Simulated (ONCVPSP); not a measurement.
Md (Z = 101) ONCV: all-electron and pseudo phase curves

* Element: Md
* Generator: ONCVPSP 4.0.1
* Type: optimised norm-conserving Vanderbilt (ONCV)
* Functional: PBE
* Relativity: scalar-relativistic
* Frozen core: [Xe] 4f14 5d10
* Valence charge: 23
* Reference configuration: 5f13 6s2 6p6 (charge +2)
* Partial waves: 6s: rc 2.15 bohr, ncon 4, nbas 8, qcut 6.8 1/bohr, 1 projector; 6p: rc 1.50 bohr, ncon 3, nbas 6, qcut 4.4 1/bohr, 2 projectors, debl 3.5 Ha; d scattering state at 0.35 Ha: rc 2.30 bohr, ncon 5, nbas 9, qcut 4.5 1/bohr, 2 projectors, debl 3.4 Ha; 5f: rc 1.40 bohr, ncon 4, nbas 9, qcut 12.1 1/bohr, 2 projectors, debl 1.1 Ha
* Local potential: polynomial inside 1.25 bohr (lpopt 5, dvloc0 -1 Ha)
* Core correction: Teter function, fcfact 5.25, rcfact 1.4

In the d channel the program set the typed energies aside and used 0.050, 3.450 Ha.

The phase is arctan(r·R′/R) of the radial function R(r), unwrapped; energies in Ha, scanned from -4 to 5 Ha. A pole is an energy at which the radial function vanishes at the test radius. The pseudo phase is shifted by a multiple of π to meet the all-electron one at the reference energy, and phase errors are pseudo minus all-electron; the curves can meet again beyond the range given. Levels narrower than the energy grid can be missing from the lists of poles.

| channel | radius (bohr) | reference energy (Ha) | poles, all-electron | poles, pseudo | unbroken range about the reference energy with phases within 0.05 rad | phase error 1 Ha above the reference energy (rad) |
| --- | --- | --- | --- | --- | --- | --- |
| s | 2.19 | -2.83 | -2.68, 2.96 | -2.68, 2.25 | below -0.9 | -0.004 |
| p | 1.52 | -1.48 | 1.91 | 1.91, 4.78 | below 4.4 | -0.000 |
| d | 2.34 | 0.05 | 0.61 | 0.61 | the whole range | -0.001 |
| f | 1.42 | -0.75 | 0.22 | 0.22 | the whole range | -0.000 |

Note: ghosts flagged at negative energy: s at -149.8 eV; GHOST(+) flagged for p at 128.9 eV, d at 182.5 eV. A true bound ghost makes a file unfit for plane-wave use.

Phases in the s channel:

```csv
E (Ha),all-electron,pseudo
-3.98,1.278,1.278
-3.74,1.238,1.238
-3.50,1.167,1.166
-3.26,0.982,0.981
-3.02,-0.224,-0.228
-2.78,-1.465,-1.465
-2.54,-1.659,-1.660
-2.30,-1.743,-1.744
-2.06,-1.802,-1.804
-1.82,-1.855,-1.859
-1.58,-1.913,-1.920
-1.34,-1.984,-1.997
-1.10,-2.081,-2.104
-0.86,-2.224,-2.272
-0.62,-2.458,-2.559
-0.38,-2.849,-3.043
-0.14,-3.384,-3.618
0.10,-3.843,-4.020
0.34,-4.127,-4.250
0.58,-4.296,-4.387
0.82,-4.404,-4.476
1.06,-4.477,-4.540
1.30,-4.531,-4.588
1.54,-4.572,-4.626
1.78,-4.605,-4.658
2.02,-4.633,-4.687
2.26,-4.656,-4.713
2.50,-4.677,-4.739
2.74,-4.696,-4.765
2.98,-4.714,-4.793
3.22,-4.731,-4.825
3.46,-4.748,-4.865
3.70,-4.765,-4.918
3.94,-4.782,-4.998
4.18,-4.802,-5.138
4.42,-4.823,-5.441
4.66,-4.848,-6.196
4.90,-4.878,-7.034
```

Run time: the ONCVPSP run behind this took 5 s on one thread (processor not recorded).
